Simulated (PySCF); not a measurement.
Computed structure and properties of [Ac(NH3)3]3+

System: [Ac(NH3)3]3+ (singlet; a saddle point, relaxed within its symmetry); start: template (C3h). Method: PySCF 2.14.0, RKS PBE, Ac Stuttgart RSC 1997 with ECP60, N def2-SVP, H def2-SVP; non-relativistic Hamiltonian with scalar-relativistic core potentials where named; density fitting; no spin-orbit coupling.

Input of the relaxation:

```python
mol = gto.M(atom='''
Ac     0.00000     0.00000     0.00000
N      2.67001    -0.00000     0.00000
H      3.06795    -0.46958     0.81330
H      3.06795    -0.46958    -0.81330
H      3.06795     0.93919     0.00000
N     -1.33500     2.31229     0.00000
H     -1.12730     2.89171     0.81330
H     -1.12730     2.89171    -0.81330
H     -2.34733     2.18732     0.00000
N     -1.33500    -2.31229     0.00000
H     -1.94064    -2.42213     0.81330
H     -1.94064    -2.42213    -0.81330
H     -0.72061    -3.12651     0.00000''',
    basis={'Ac': 'Stuttgart RSC 1997', 'N': 'def2-SVP', 'H': 'def2-SVP'},
    ecp={'Ac': 'Stuttgart RSC 1997'},
    charge=3, spin=0)
mf = dft.RKS(mol, xc='PBE')
mf.grids.atom_grid = (50, 194)  # f atoms: unpruned, at least (60, 302)
mf = mf.density_fit()  # fitting sets: Ac AutoAux, N def2-universal-JKFIT, H def2-universal-JKFIT
mf.conv_tol = 1e-08; mf.max_cycle = 55
mf.kernel(dm0)  # dm0: converged density of the start geometry
# quasi-Newton relaxation in Cartesian coordinates to a largest gradient under 0.00045 Eh/bohr, steps kept in the point group
```

Run from Python with OMP_NUM_THREADS=4; the lines above give its settings. Where DIIS fails, smearing, a level shift and second-order steps follow.
It took 61 s on 4 threads of AMD EPYC 7R43 64-Core Processor (Zen 3) (shared host), from the converged density of the start.

Course of the relaxation:

```csv
step,energy above end (eV),largest force component within the symmetry (eV/Å)
0,0.1525,1.723
1,0.0260,0.554
2,0.0027,0.081
3,0.0004,0.045
4,0.0002,0.023
5,0.0001,0.011
6,0.0000,0.009
```

Relaxed geometry (C3h):

```xyz
13

Ac    0.0000    0.0000    0.0000
N     2.6505    0.0006    0.0000
H     3.1064   -0.4700    0.8128
H     3.1064   -0.4700   -0.8128
H     3.1061    0.9394    0.0000
N    -1.3258    2.2951    0.0000
H    -1.1462    2.9252    0.8128
H    -1.1462    2.9252   -0.8128
H    -2.3666    2.2203    0.0000
N    -1.3247   -2.2957    0.0000
H    -1.9602   -2.4552    0.8128
H    -1.9602   -2.4552   -0.8128
H    -0.7395   -3.1597    0.0000
```

```json
{"contact": "Ac1–N2 (NH3)", "Å": "2.650"}
{"contact": "Ac1–N6 (NH3)", "Å": "2.650"}
{"contact": "Ac1–N10 (NH3)", "Å": "2.650"}
```

On the finer grid (75, 302):

| Quantity | Value |
| --- | --- |
| HOMO | -21.58 eV |
| LUMO | -16.13 eV |
| Dipole about the centre of mass | 0.00 D |
| Set of Mulliken populations of Ac1 outside the core potential | s 4.23, p 12.10, d 10.69, f 0.21 |
| D3(BJ) dispersion energy (not in the energies) | -0.222 eV |

| atom | Mulliken (e) | Löwdin (e) | spin (e) |
| --- | --- | --- | --- |
| Ac1 | 1.77 | 1.44 | 0.00 |
| N2 | -0.32 | 0.02 | 0.00 |
| H3 | 0.24 | 0.17 | 0.00 |
| H4 | 0.24 | 0.17 | 0.00 |
| H5 | 0.24 | 0.17 | 0.00 |
| N6 | -0.32 | 0.02 | 0.00 |
| H7 | 0.24 | 0.17 | 0.00 |
| H8 | 0.24 | 0.17 | 0.00 |
| H9 | 0.24 | 0.17 | 0.00 |
| N10 | -0.32 | 0.02 | 0.00 |
| H11 | 0.24 | 0.17 | 0.00 |
| H12 | 0.24 | 0.17 | 0.00 |
| H13 | 0.24 | 0.17 | 0.00 |

On the grid (50, 194), as all that follows. Harmonic modes: 4 unstable, so a saddle point once the symmetry is let go (counted below −25 cm⁻¹); lowest -67 cm⁻¹ (negative: unstable), highest 3336 cm⁻¹, zero-point energy 2.978 eV.

Taking off one NH3 (charge 0, singlet; the rest: singlet) in vacuum, both parts rigid, costs 3.43 eV; the small basis without counterpoise inflates it. Parting with an electron moved from the ligand to the metal can be far cheaper, even downhill.

Rigid scan of NH3 along the line from its metal:

```tsv
distance to N2 (Å)	energy (eV)
2.35	0.374
2.45	0.146
2.55	0.032
2.65	0.000
2.75	0.025
2.85	0.089
3.05	0.284
```

One start shape was tried, so this needn't be the lowest isomer.
